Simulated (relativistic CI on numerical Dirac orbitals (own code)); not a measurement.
One change at a time: Rg XXXIV

Base calculation: Dirac-Coulomb-Breit CI, KLI orbitals optimised for each configuration, QED by a radiative potential, unscaled Slater integrals.

CI space (outside the closed core [Kr] 4d10 4f14): 5s2 5p6 5d10, 5s2 5p6 5d9 5f, 5s2 5p6 5d9 6s, 5s2 5p6 5d9 5g, 5s2 5p5 5d10 5f, 5s2 5p6 5d9 6p, 5s2 5p5 5d10 5g, 5s 5p6 5d10 5f, 5s2 5p6 5d9 6d, 5s2 5p5 5d10 6s, 5s 5p6 5d10 5g, 5s2 5p6 5d9 6f, 5s2 5p6 5d9 7s, 5s2 5p5 5d10 6p, 5s2 5p6 5d9 7p, 5s2 5p6 5d9 6g, 5p6 5d10 5f2, 5p6 5d9 5f3, 5p6 5d9 5f2 6s, 5p6 5d9 5f2 5g, 5p5 5d10 5f3, 5p6 5d9 5f2 6p, 5p5 5d10 5f2 5g. Double excitations out of closed p, d and f shells are left out; levels of such configurations are missing from the list, as are those of other unlisted configurations, and high levels can miss mixing partners. These lack a partner that the ground configuration has and come out too high: 5s2 5p6 5d9 6d, 5s2 5p5 5d10 6s, 5s2 5p6 5d9 6f, 5s2 5p6 5d9 7s, 5s2 5p5 5d10 6p.

The lowest level and the first level of each name with at least 55 % of one term (blank where a level has no safe partner in the second run):

```tsv
Level	Base (eV)	Shift (eV)
5s2 5p6 5d10 1S_0	0.000	0.000
5s2 5p6 5d9 5f 3P°_0	192.006	-0.177
5s2 5p6 5d9 5f 3P°_1	194.665	-0.168
5s2 5p6 5d9 5f 3H°_5	197.836	+0.047
5s2 5p6 5d9 5f 3F°_3	200.588	-0.083
5s2 5p6 5d9 5f 3H°_6	204.686	+0.114
5s2 5p6 5d9 5f 3F°_4	208.797	-0.073
5s2 5p6 5d9 5f 3G°_5	210.318	-0.099
5s2 5p6 5d9 5f 3D°_1	217.548	-0.107
5s2 5p6 5d9 6s 3D_3	228.322	+0.002
5s2 5p6 5d9 6s 1D_2	229.780	+0.103
5s2 5p6 5d9 5f 3H°_4	231.651	-0.008
5s2 5p6 5d9 5f 3G°_3	237.643	-0.133
5s2 5p6 5d9 6s 3D_1	263.177	+0.020
5s2 5p6 5d9 6s 3D_2	264.190	-0.009
5s2 5p6 5d9 5f 1P°_1	268.425	+0.895
5s2 5p6 5d9 6p 3F°_2	314.763	-0.126
5s2 5p6 5d9 6p 3F°_4	367.194	-0.139
5s2 5p6 5d9 6p 1P°_1	367.991	+0.374
5s2 5p6 5d9 6p 3D°_3	369.914	-0.142
5s2 5p5 5d10 5f 3D_1	393.847	+11.111
5s2 5p6 5d9 6p 3P°_0	400.132	+0.072
```

At this charge energies of transitions that change n are usually good to better than 1 %, and those within a shell (Δn = 0) to a few per cent.

One thing was changed in a second run, which moved the levels as shown. Which?
A. configuration mixing switched off
B. P86 correlation estimate
C. QED terms removed
D. non-relativistic limit
E. Breit term removed

A. Configuration mixing switched off. Without mixing, levels that were pushed by configurations of the same parity and J return to their single-configuration places.

LS names give the leading component of a level, which can be under half, so a name can repeat, a term be missing and a line seem to break the LS rules.

Run times: of two timed runs behind this, the shorter took 6.2 s of wall time and the longer 6.5 s, on one thread of Intel Xeon Platinum 8375C (Ice Lake). The hosts were shared, so the times are rough.
